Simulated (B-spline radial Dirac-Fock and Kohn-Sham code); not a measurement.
## Hs⁷⁺: input and output of one calculation

ΔSCF core binding energies without Breit or QED terms, calculated with a radial atomic solver. Keys: rel is the Hamiltonian (dirac, or spin-free x2c and nr, where L3 and M5 stand for the whole 2p and 3d shells), method is hf or an exchange,correlation pair (spin-unpolarised, also for the hole states), nuc the nuclear model, radius_factor scales its radius, rmax is the box in bohr, h the logarithmic mesh step, order the B-spline order, points the quadrature points per cell, c_factor scales the speed of light, and damp, ndamp, maxit and tol steer the iteration. The run stops when the commutator error falls below 10·tol·max(1, Z/10), or the numerical noise floor, and the energy has settled to about 1e-8 Ha; the virial ratio is −V/T.

Input (task.json):

```json
{"items": [{"Z": 108, "q": 7, "cfg": [[1, 0, 2], [2, 0, 2], [2, 1, 6], [3, 0, 2], [3, 1, 6], [3, 2, 10], [4, 0, 2], [4, 1, 6], [4, 2, 10], [4, 3, 14], [5, 0, 2], [5, 1, 6], [5, 2, 10], [5, 3, 14], [6, 0, 2], [6, 1, 6], [6, 2, 1]], "A": 269, "rrms": 5.9666, "do": "settings", "holes": ["K", "L3", "M5"],
  "settings": [{"rel": "dirac", "method": "hf", "nuc": "fermi", "radius_factor": 1.0, "rmax": 45.0, "h": 0.3, "order": 8, "points": 10, "c_factor": 1.0, "maxit": 59, "damp": 0.5, "ndamp": 3, "tol": 1e-14}]}]}
```

Command: `python xray2_run.py task.json out`

Ground-state iterations:

```
iter   energy (Ha)        error
   1   -42796.93172501  7.50e+00
   2   -42819.19282794  9.33e-01
   3   -42827.05086804  2.09e-01
   4   -42827.45937689  8.43e-02
   5   -42827.50200490  2.04e-02
   6   -42827.50567336  6.90e-03
   7   -42827.50613173  1.02e-03
   8   -42827.50614508  1.94e-04
   9   -42827.50614541  4.70e-06
  10   -42827.50614541  4.37e-07
  11   -42827.50614541  2.07e-08
```

The ground state converged in 11 iterations, with total energy -42827.50615 Ha, virial ratio 1.72908 and highest orbital energy -88.28 eV. ΔSCF binding energies: K (1s) 174449.5 eV, L3 (2p3/2) 25190.3 eV, M5 (3d5/2) 5691.9 eV.

One setting is outside the advised range (tolerance below the noise), but here it does no visible harm: the result matches the run with default settings.
